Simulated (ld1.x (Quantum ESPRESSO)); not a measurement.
Scattering properties, TM potential for Fm (Z = 100)

```
Element                 : Fm (Z = 100)
Generator               : ld1.x (Quantum ESPRESSO) 7.5
Type                    : norm-conserving Troullier–Martins (Kleinman–Bylander form)
Functional              : BLYP
Relativity              : fully relativistic
Frozen core             : [Xe] 4f14 5d10
Valence charge          : 22
Reference configuration : 5f12 6s2 6p6 6d0 7s1.5 7p0 (charge +0.5)
Partial waves           : 6p (bound): rc 3.56 bohr; 6d (bound, empty): rc 3.65 bohr; 5f (bound): rc 1.55 bohr; 6s (bound): rc 1.75 bohr
Local potential         : the s channel
Core correction         : a·sin(br)/r model core, default radius (core density twice the valence density)
```

Open shells are filled in proportion to 2j + 1 (rel_dist='average').

Occupied shells without a wave of their own: 7s. They enter only through the test configuration that unscreens the potential, and ld1.x also counts them in the model core charge.

The phase is arctan(r·u′/u) with u = r·R(r), unwrapped; energies in Ry, scanned from -7 to 5 Ry. A pole is an energy at which the radial function vanishes at the test radius. The pseudo phase is shifted by a multiple of π to meet the all-electron one at the reference energy, and phase errors are pseudo minus all-electron; the curves can meet again beyond the range given. Levels narrower than the energy grid can be missing from the lists of poles.

```csv
channel,radius (bohr),reference energy (Ry),"poles, all-electron","poles, pseudo",unbroken range about the reference energy with phases within 0.05 rad,phase error 1 Ry above the reference energy (rad)
s,3.96,-4.62,"0.14, 3.95","-0.02, 3.12",below -0.9,-0.000
p1/2,3.96,-2.90,"-2.88, 0.78, 4.79","-2.88, 0.80, 4.75",below 2.4,+0.000
p3/2,3.96,-1.82,"-1.80, 1.32","-1.80, 1.20, 4.80",below -0.2,-0.002
d3/2,3.96,-0.26,"0.03, 2.78","0.03, 2.84",below 1.0,+0.009
d5/2,3.96,-0.22,"0.12, 2.93","0.12, 2.95",below 4.7,+0.004
f5/2,3.96,-0.66,"-0.64, 1.87","-0.64, 1.86",below 3.1,-0.002
f7/2,3.96,-0.51,"-0.50, 1.91","-0.50, 1.89",below 3.1,-0.005
```

A Bessel basis up to 400 Ry misses an occupied level by 1.12 Ry, so cutoffs and ghosts were not judged. The potential misses its own reference levels by up to 0.6 eV. ld1.x takes every shell without a wave as core, so the model core holds the 7s electrons as well and exchange and correlation see them twice. This cancels in the reference configuration, but the file is broken for other ones, and its errors say nothing about a proper core correction.

Phases in the f7/2 channel:

| E (Ry) | all-electron | pseudo |
| --- | --- | --- |
| -7.00 | 1.477 | 1.477 |
| -6.48 | 1.473 | 1.473 |
| -5.96 | 1.469 | 1.469 |
| -5.44 | 1.465 | 1.465 |
| -4.92 | 1.459 | 1.459 |
| -4.40 | 1.453 | 1.453 |
| -3.88 | 1.446 | 1.446 |
| -3.36 | 1.438 | 1.438 |
| -2.84 | 1.427 | 1.427 |
| -2.32 | 1.413 | 1.413 |
| -1.80 | 1.394 | 1.394 |
| -1.28 | 1.366 | 1.366 |
| -0.76 | 1.313 | 1.313 |
| -0.24 | -1.873 | -1.873 |
| 0.28 | -2.103 | -2.104 |
| 0.80 | -3.518 | -3.535 |
| 1.32 | -4.510 | -4.514 |
| 1.84 | -4.697 | -4.700 |
| 2.36 | -4.805 | -4.811 |
| 2.88 | -4.965 | -4.981 |
| 3.40 | -5.973 | -6.179 |
| 3.92 | -7.564 | -7.585 |
| 4.44 | -7.745 | -7.751 |
| 4.96 | -7.815 | -7.818 |

The run behind this needed 3.8 s on one thread (processor not recorded).
